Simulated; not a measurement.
Input (SVWN5/def2-TZVPD):

Input:
```yaml
crystal:
  periodic: [false, false, false]
  atoms:
    - {symbol: Al, position_ang: [-0.00000000, -0.00000000, -0.73119133]}
    - {symbol: O, position_ang: [0.00000000, 0.00000000, 0.95029607]}
    - {symbol: H, position_ang: [0.00000000, 0.00000000, 1.90311872]}
basis:
  gaussian:
    orbitals: def2-TZVPD
hamiltonian:
  xc: {name: SVWN5}
total_charge: 1
magnetization: {spin_polarized: true, initial_magnetization: 1}
```

Output:

```
Functional definition: SVWN5
integrals: 0.02 GiB planned
499 factors; their error is unknown
mean field: 0.22 GiB planned
mean field evaluation 1: about -8582.1752 eV, gradient 9.3e1 eV
mean field evaluation 2: about -8356.4025 eV, gradient 1.5e2 eV
mean field evaluation 4: about -8609.3552 eV, gradient 1.3e1 eV
mean field evaluation 8: about -8610.1044 eV, gradient 1.4e-1 eV
mean field evaluation 16: about -8610.1017 eV, gradient 3.4e-5 eV
mean field -8610.10166857 eV, -316.4154001834 hartree, gradient 3.4e-5 eV, S^2 0.752610; 3 other end points of the search recorded, 0 dependent functions left out
reference -8610.10170092 eV, -316.4154013722 hartree; 11, 10 occupied and 81, 82 virtual orbitals, 499 factors
Total energy: -8610.10170092 eV, -316.4154013722 hartree
```

This state (charge 1, doublet) is run at the relaxed geometry of the species with charge 0 and multiplicity 1.
